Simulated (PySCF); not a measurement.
MoCp(NO)2I, C5H5IMoN2O2 (singlet state).
Bonds: Mo1–C2, Mo1–C3, Mo1–C4, Mo1–C5, Mo1–C6, Mo1–N12, Mo1–N14, Mo1–I16, C2–C3, C2–C6, C3–C4, C4–C5, C5–C6, N12–O13, N14–O15. Hydrogens: H7 on C2; H8 on C3; H9 on C4; H10 on C5; H11 on C6.

Method: PBE0-D3(BJ)/def2-SVP geometry optimisation, gas phase, def2 core potentials past Kr (PySCF 2.14.0); density fitting, grid level 1; the optimiser is geomeTRIC in internal coordinates, started from a GFN2-xTB structure with every atom displaced at random (about 0.03 Å).

Geometry at step 1:
```
atom  x, y, z in Å
Mo1     0.0171   -0.1252   -0.8884
C2     -1.2940   -0.0470    1.1227
C3     -0.4162    1.0591    1.0876
C4      0.9246    0.5224    1.1076
C5      0.8475   -0.9063    1.1542
C6     -0.5254   -1.2387    1.1556
H7     -2.3755    0.0194    1.2514
H8     -0.5949    2.1303    1.1844
H9      1.7863    1.1578    1.3093
H10     1.6864   -1.5744    1.3538
H11    -0.9199   -2.2454    1.2619
N12     1.5120    0.0651   -1.9351
O13     2.4687    0.2600   -2.5447
N14    -0.7856    1.1464   -1.8917
O15    -1.2179    2.0431   -2.4681
I16    -1.1477   -2.3005   -2.1940
```

**Question.** What forces act on the atoms?

**Answer.** 
```tsv
atom	Fx (eV/Å)	Fy (eV/Å)	Fz (eV/Å)
Mo1	-0.059	0.423	-1.094
C2	-0.607	0.019	0.163
C3	1.660	-0.551	0.321
C4	-0.618	0.473	0.547
C5	0.182	0.423	0.647
C6	0.036	-0.193	0.338
H7	0.012	-0.123	-0.368
H8	-0.397	-0.091	-0.289
H9	0.267	-0.178	-0.444
H10	-0.072	-0.070	-0.337
H11	-0.104	-0.071	-0.259
N12	-0.893	-0.389	0.634
O13	0.329	0.107	-0.099
N14	0.429	-0.533	0.032
O15	-0.386	0.494	-0.104
I16	0.223	0.260	0.313
```

The largest, 1.78 eV/Å, acts on C3; the rms over all components is 0.459 eV/Å. The forces sum to zero within rounding, as they must for an isolated molecule in no field.

**Question.** Give the force on C3 in Eh/bohr and in nN.

**Answer.** 1.778 eV/Å ÷ 51.422 = 0.03458 Eh/bohr, and 1.778 eV/Å × 1.602 = 2.85 nN.

**Question.** How far is this geometry from the end of the optimisation?

**Answer.** 0.282 eV above it, and 0.130 Å rms away after alignment. The bonds farthest from their final lengths, with half the difference of the two atoms' forces along the bond (positive lengthens):

```csv
bond,now (Å),final (Å),force along bond (eV/Å)
Mo1–I16,2.792,2.731,-0.32
Mo1–C5,2.339,2.378,+0.80
Mo1–C4,2.286,2.320,+0.61
Mo1–C2,2.402,2.375,+0.67
Mo1–N12,1.835,1.808,-0.87
C3–C4,1.444,1.420,-1.25
```

The angle farthest from its final value is Mo1–C4–H9, 129.9° against 120.0°.

Of the 6 listed bonds off by 0.010 Å or more, this force points towards the final length in 5.

What follows is the cost of the whole optimisation. Time: 9.2 min; peak memory 1.2 GiB. Hardware: one thread, Arm Neoverse V1 (aarch64), shared host with 32 logical CPUs at a one-minute load of 23.
